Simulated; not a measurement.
Charge is removed step by step from the 1s level of Bh3+, starting from [Rn] 5f14 6d4. Calculated with a radial shooting solver on a logarithmic mesh with Libxc functionals: scalar-relativistic Kohn-Sham, r2SCAN, spin-unpolarised, spherical densities, finite nucleus; meta-GGA in the generalised Kohn-Sham scheme; Fermi nuclear charge, rms radius 5.97 fm (estimated from 0.836 A^(1/3) + 0.57 fm).

removed (e)  E - E(0) (eV)  eigenvalue (eV)  E minus straight line (eV)
0                    0.000          -170066                       0.000
0.125                21239          -170314                    -107.873
0.25                 42509          -170561                    -184.530
0.375                63810          -170806                    -230.129
0.5                  85141          -171050                    -244.859
0.625               106504          -171292                    -228.946
0.75                127897          -171531                    -182.652
0.875               149320          -171769                    -106.256
1                   170773          -172004                       0.000

Removing the whole electron costs 170773 eV by Delta-SCF, against 170066 eV from minus the eigenvalue at the starting occupation. Slater's transition state (half an electron removed) gives 171050 eV. Integrating minus the eigenvalue over the occupation (Janak's theorem) gives 171045 eV. In this scalar-relativistic scheme the density is built from large components alone, so the theorem holds only approximately. The mean slope of the eigenvalue, de/dn, is 1940 eV per electron.

Cost: 9 timed runs behind this took 0.2 to 0.23 s of wall time each (median 0.21 s), on one thread (processor not recorded).
